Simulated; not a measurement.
Species: the phosphorus ion P2+. Configuration: [Ne] 3s1.5 3p1 4f0.5 (fractional occupations, a model configuration).

Calculated with a radial shooting solver on a logarithmic mesh with Libxc functionals: Dirac Kohn-Sham, PW91, spin-unpolarised, spherical densities, point nucleus; open shells are shared between the two j in proportion to 2j + 1.

Energy parts (eV):
total: -9263.242
kinetic: 9298.385
electron-nucleus: -21747.273
Hartree: 3794.422
exchange-correlation: -608.776

Orbitals (lengths in bohr, moments of r in powers of bohr; <r^-3> diverges for s and p1/2):
1s1/2: occ. 2; eigenvalue (eV) -2114.947; small-component weight 2.83e-03
2s1/2: occ. 2; eigenvalue (eV) -203.0904; small-component weight 4.19e-04
2p1/2: occ. 2; eigenvalue (eV) -154.4034; small-component weight 3.98e-04
2p3/2: occ. 4; eigenvalue (eV) -153.4791; <r^-3> 63.33; small-component weight 3.95e-04
3s1/2: occ. 1.5; eigenvalue (eV) -37.7011; small-component weight 7.24e-05
3p1/2: occ. 0.333333; eigenvalue (eV) -27.7789; small-component weight 5.97e-05
3p3/2: occ. 0.666667; eigenvalue (eV) -27.6917; <r^-3> 6.011; small-component weight 5.94e-05
4f5/2: occ. 0.214286; eigenvalue (eV) -5.5302; <r^-3> 0.009480; small-component weight 6.85e-06
4f7/2: occ. 0.285714; eigenvalue (eV) -5.5301; <r^-3> 0.009479; small-component weight 6.85e-06

The highest occupied level is 4f7/2 at -5.530 eV. The density falls to 0.001 e/bohr^3 at r = 3.47 bohr.

Cost: the run behind this took 0.14 s of wall time on one thread (processor not recorded).
